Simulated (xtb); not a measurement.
xtb input (GFN1-xTB):

```bash
xtb mol.xyz --gfn 1 --sp --chrg 0 --uhf 0
```
mol.xyz:
```
16

Se     1.43267820     0.84148578    -0.15596491
C     -0.00331877    -0.48646846     0.12717665
C     -0.90585264    -0.74837250    -1.07423442
C     -2.11878745    -1.45485201    -0.44647435
C     -2.24919805    -0.85747260     0.98143753
C     -0.97554837    -0.00791273     1.20799838
H      2.13457621     0.06330132    -1.19028868
H      0.48246509    -1.40995121     0.44383004
H     -1.20055768     0.20637839    -1.51601620
H     -0.41876079    -1.33640183    -1.85259066
H     -1.93387707    -2.52910949    -0.38867027
H     -3.02362444    -1.31946810    -1.03898799
H     -2.32539566    -1.65098103     1.72516585
H     -3.14552416    -0.24536809     1.08092929
H     -0.56630721    -0.10931917     2.21262806
H     -1.19782141     1.05087242     1.05138465
```

End of the output:

```
         :::::::::::::::::::::::::::::::::::::::::::::::::::::
         ::                     SUMMARY                     ::
         :::::::::::::::::::::::::::::::::::::::::::::::::::::
         :: total energy             -19.326682277288 Eh    ::
         :: gradient norm              0.019238075818 Eh/a0 ::
         :: HOMO-LUMO gap              4.975681903891 eV    ::
         ::.................................................::
         :: SCC energy               -19.535937972831 Eh    ::
         :: -> electrostatic           0.000396369731 Eh    ::
         :: repulsion energy           0.216095491392 Eh    ::
         :: dispersion energy         -0.006839795849 Eh    ::
         :: halogen bond corr.         0.000000000000 Eh    ::
         :: add. restraining           0.000000000000 Eh    ::
         :: total charge              -0.000000000000 e     ::
         :::::::::::::::::::::::::::::::::::::::::::::::::::::

           -------------------------------------------------
          |                Property Printout                |
           -------------------------------------------------

    * Orbital Energies and Occupations

         #    Occupation            Energy/Eh            Energy/eV
      -------------------------------------------------------------
         1        2.0000           -0.8669020             -23.5896
       ...           ...                  ...                  ...
         6        2.0000           -0.5908178             -16.0770
         7        2.0000           -0.5639263             -15.3452
         8        2.0000           -0.5478186             -14.9069
         9        2.0000           -0.5271454             -14.3444
        10        2.0000           -0.5253516             -14.2955
        11        2.0000           -0.4967605             -13.5175
        12        2.0000           -0.4783402             -13.0163
        13        2.0000           -0.4773882             -12.9904
        14        2.0000           -0.4705694             -12.8048
        15        2.0000           -0.4668164             -12.7027
        16        2.0000           -0.4615395             -12.5591
        17        2.0000           -0.4425869             -12.0434
        18        2.0000           -0.3761474             -10.2355 (HOMO)
        19                         -0.1932945              -5.2598 (LUMO)
        20                         -0.1461557              -3.9771
        21                         -0.1123112              -3.0561
        22                         -0.1063835              -2.8948
        23                         -0.1010594              -2.7500
        24                         -0.0918107              -2.4983
        25                         -0.0878670              -2.3910
        26                         -0.0689744              -1.8769
        27                         -0.0625402              -1.7018
        28                         -0.0569177              -1.5488
        29                         -0.0491606              -1.3377
       ...                                ...                  ...
        49                          0.6105126              16.6129
      -------------------------------------------------------------
                  HL-Gap            0.1828529 Eh            4.9757 eV
             Fermi-level           -0.2847210 Eh           -7.7477 eV

  Mulliken/CM5 charges         n(s)   n(p)   n(d)
     1Se   -0.02048 -0.07147   1.945  4.118 -0.043
     2C    -0.01593 -0.08358   1.088  2.927  0.000
     3C    -0.05226 -0.15932   1.034  3.019  0.000
     4C    -0.04664 -0.15577   1.032  3.015  0.000
     5C    -0.04873 -0.15793   1.033  3.016  0.000
     6C    -0.05124 -0.15812   1.033  3.018  0.000
     7H     0.03579  0.08607   0.964  0.000  0.000
     8H     0.01333  0.07290   0.987  0.000  0.000
     9H     0.01978  0.07635   0.980  0.000  0.000
    10H     0.02269  0.07735   0.977  0.000  0.000
    11H     0.02323  0.07825   0.977  0.000  0.000
    12H     0.02472  0.07896   0.975  0.000  0.000
    13H     0.02394  0.07859   0.976  0.000  0.000
    14H     0.02442  0.07893   0.976  0.000  0.000
    15H     0.02472  0.07959   0.975  0.000  0.000
    16H     0.02268  0.07921   0.977  0.000  0.000

Wiberg/Mayer (AO) data.
largest (>0.10) Wiberg bond orders for each atom

 ---------------------------------------------------------------------------
     #   Z sym  total        # sym  WBO       # sym  WBO       # sym  WBO
 ---------------------------------------------------------------------------
     1  34 Se   1.985 --     7 H    0.993     2 C    0.947
     2   6 C    3.984 --     6 C    1.012     3 C    1.011     8 H    0.992
                             1 Se   0.947
     3   6 C    3.998 --     2 C    1.011     4 C    1.001     9 H    0.981
                            10 H    0.980
     4   6 C    3.998 --     3 C    1.001     5 C    1.000    11 H    0.983
                            12 H    0.982
     5   6 C    3.998 --     4 C    1.000     6 C    0.999    13 H    0.984
                            14 H    0.983
     6   6 C    3.998 --     2 C    1.012     5 C    0.999    16 H    0.983
                            15 H    0.982
     7   1 H    1.006 --     1 Se   0.993
     8   1 H    1.012 --     2 C    0.992
     9   1 H    1.014 --     3 C    0.981
    10   1 H    1.008 --     3 C    0.980
    11   1 H    1.008 --     4 C    0.983
    12   1 H    1.008 --     4 C    0.982
    13   1 H    1.008 --     5 C    0.984
    14   1 H    1.008 --     5 C    0.983
    15   1 H    1.008 --     6 C    0.982
    16   1 H    1.009 --     6 C    0.983
 ---------------------------------------------------------------------------

Topologies differ in total number of bonds
Writing topology from bond orders to xtbtopo.mol

 dipole moment from electron density (au)
     X       Y       Z
  -0.0967  -0.1830  -0.0077  total (Debye):    0.527

           -------------------------------------------------
          | TOTAL ENERGY              -19.326682277288 Eh   |
          | GRADIENT NORM               0.019238075818 Eh/α |
          | HOMO-LUMO GAP               4.975681903891 eV   |
           -------------------------------------------------

------------------------------------------------------------------------
------------------------------------------------------------------------
 total:
Note: The following floating-point exceptions are signalling: IEEE_DENORMAL
normal termination of xtb
 SCF:
```
